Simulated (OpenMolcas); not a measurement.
# Computed levels of Pa3+

```json
{
  "Program": "OpenMolcas",
  "Method": "XMS-CASPT2, IPEA 0.25 Eh, imaginary shift 0.1 Eh (closed shells correlated: 6s 6p)",
  "Basis": "ANO-RCC-VTZP [9s8p6d4f2g1h]",
  "Scalar Hamiltonian": "DKH2, point nucleus",
  "Active space": "2 electrons in 7 orbitals (5f)",
  "State averaging": "2S+1 = 3 even, 21 roots; 2S+1 = 1 even, 28 roots",
  "Spin-orbit coupling": "state interaction with AMFI integrals over the reference wave functions, term energies averaged over their components"
}
```

With spin-orbit coupling, above the lowest level:

```tsv
Configuration	Term	J	E (eV)	g	Term weight %	Second
5f²	³H	4	0.0000	0.820	90	9 ¹G
5f²	³F	2	0.536	0.704	89	10 ¹D
5f²	³H	5	0.615	1.033	100	
5f²	³F	3	1.003	1.084	100	
5f²	³F	4	1.026	1.102	47	46 ¹G
5f²	³H	6	1.170	1.161	96	4 ¹I
5f²	³F	4	1.756	1.128	53	45 ¹G
5f²	¹D	2	1.976	1.087	67	24 ³P
5f²	³P	0	2.220		95	5 ¹S
5f²	¹I	6	2.470	1.006	96	4 ³H
5f²	³P	1	2.482	1.501	100	
5f²	³P	2	2.915	1.376	76	23 ¹D
5f²	¹S	0	5.324		95	5 ³P
```

Spin-orbit coupling puts the lowest level 0.7157 eV below the lowest spin-free term.

For ³H the intervals divided by the larger J are 992.6, 745.7 cm-1. Landé's interval rule makes them equal in pure LS coupling; they differ by 28 % of their mean. The multiplet is regular.

CASPT2 does not keep the components of a term degenerate, so their means are used; among the terms shown or strongly mixed into the levels shown the widest spread is 680 cm-1 (5f² ¹I). Only configurations of the active space appear.

The CASPT2 steps took 49 s on 1 thread of Arm Neoverse N1 (shared host); the integral step is not counted.

The term weight is that of the spin-free term in the level, not the purity of its configuration.
